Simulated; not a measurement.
Isolated molecules relaxed with PBE0-D4/def2-TZVP; ΔE leaves out vibrations. CCSD(T)/CBS adds triple-zeta CCSD(T) − MP2 to the extrapolated MP2 energy (def2 sets, frozen cores). Functionals use def2-TZVPP. HSE06 is defined as in plane-wave codes. Each species was taken in one conformer, which may not be the lowest.

Consider the redistribution: `C[CH2][Al]([OH])[OH]` + `C[NH][AlH][F]` → `C[CH2][Al]([OH])[F]` + `C[NH][AlH][OH]`.

```json
{"level": "PBE0-D4", "ΔE (kJ/mol)": "-0.4"}
{"level": "r2SCANh-D4", "ΔE (kJ/mol)": "-0.3"}
{"level": "CAM-B3LYP-D4", "ΔE (kJ/mol)": "-0.6"}
{"level": "PBE-QIDH", "ΔE (kJ/mol)": "0.1"}
{"level": "HSE06", "ΔE (kJ/mol)": "-0.2"}
{"level": "LC-ωPBE", "ΔE (kJ/mol)": "-0.2"}
{"level": "CCSD/def2-SVP", "ΔE (kJ/mol)": "-0.1"}
{"level": "CCSD(T)/def2-TZVPP", "ΔE (kJ/mol)": "0.3"}
```

Question: What does CCSD(T)/CBS give? (Best estimate.)

Answer: the program gave: +0.4 kJ/mol. The listed levels differ from it by -0.8, -0.7, -1.0, -0.3, -0.6, -0.6, -0.5, -0.1 kJ/mol.

Question: What do rigid-rotor, harmonic-oscillator terms from PBE0-D4/def2-TZVP frequencies (298.15 K, 1 bar) make of the CCSD(T)/CBS value? (Best estimate.)

Answer: The calculation gave: ΔZPE = -0.4 kJ/mol, ΔH = +0.1 kJ/mol, ΔS = 1 J/(mol·K), ΔG = -0.2 kJ/mol. Modes under 50 cm⁻¹ make the entropy rough.

Largest T1 diagnostic among the species: 0.012.

Leaving LDA and LC-ωPBE aside and taking each functional with its dispersion term where it has one, the values, not all of them listed here, spread over 1.1 kJ/mol, from BLYP-D4 to PBE-QIDH.

CCSD(T)/CBS has its own doubt, a few kJ/mol and more with outer-core shells, so smaller differences from it don't rank the levels.

Wall-clock times of runs on species here (9 to 12 atoms): BLYP-D4/def2-TZVPP single point (4 runs), 1.7 to 2.3 s each; CAM-B3LYP-D4/def2-TZVPP single point (4 runs), 2.4 to 3.5 s each; r2SCANh-D4/def2-TZVPP single point (4 runs), 3.8 to 6.5 s each; PBE0-D4/def2-TZVP vibrational analysis (4 runs), 1.8 to 2.7 min each. They ran on 2 to 4 threads of Arm Neoverse V1 or Arm Neoverse V2 (where recorded). Some hosts were shared, so the times are rough. The program was a development build.
